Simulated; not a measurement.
The nobelium ion No45+, configuration [Kr] 4d10 4f11.

All-electron calculation, non-relativistic Kohn-Sham, PBE, spin-polarised, spherical densities, point nucleus; open shells are filled with parallel spins first (spin-orbit coupling, left out, can overturn this in heavy ions); relativity is left out, which matters for an element this heavy. Program: a radial shooting solver on a logarithmic mesh with Libxc functionals.

Energy parts (hartree):
| part | energy |
|---|---|
| total | -31632.0029 |
| kinetic | 31628.3471 |
| electron-nucleus | -71086.6819 |
| Hartree | 8269.1712 |
| exchange-correlation | -442.8393 |

Orbitals (lengths in bohr, moments of r in powers of bohr):
\begin{tabular}{lrrr}
orbital & occ. & eigenvalue (hartree) & <r^2> \\ \hline
1s down & 1 & -4639.937 & 0.0002931 \\
1s up & 1 & -4639.937 & 0.0002931 \\
2s up & 1 & -875.2404 & 0.004462 \\
2s down & 1 & -875.2228 & 0.004462 \\
2p up & 3 & -851.8144 & 0.003267 \\
2p down & 3 & -851.8043 & 0.003266 \\
3s up & 1 & -274.6986 & 0.02625 \\
3s down & 1 & -274.4537 & 0.02624 \\
3p up & 3 & -263.0637 & 0.02381 \\
3p down & 3 & -262.8425 & 0.02379 \\
3d up & 5 & -241.3975 & 0.01781 \\
3d down & 5 & -241.2408 & 0.01779 \\
4s up & 1 & -115.3716 & 0.1077 \\
4s down & 1 & -115.1669 & 0.1079 \\
4p up & 3 & -109.7943 & 0.1061 \\
4p down & 3 & -109.5861 & 0.1062 \\
4d up & 5 & -99.44958 & 0.1004 \\
4d down & 5 & -99.22711 & 0.1006 \\
4f up & 7 & -85.32477 & 0.08429 \\
4f down & 4 & -85.05205 & 0.08455 \\
\end{tabular}

The highest occupied level is 4f down at -2314.4 eV. Spin moment in Bohr magnetons: 3. The density falls to 0.001 e/bohr^3 at r = 0.90 bohr. The spin density at the nucleus is -5.168 e/bohr^3 (1s 0.014, 2s -2.445, 3s -9.628, 4s 6.891). For comparison, the ionisation energy in NIST's Atomic Spectra Database is 2200 eV (theoretical). In exact Kohn-Sham theory the highest level is minus the ionisation energy, but local and semilocal functionals leave it too shallow, through self-interaction and a potential that decays too fast; potentials with the right tail come closer. Virial ratio -V/T = 2.00012. The electron density at the nucleus is 7.676e+05 e/bohr^3.

Time and hardware: the calculation behind this needed 0.15 s of wall time on one thread (processor not recorded).
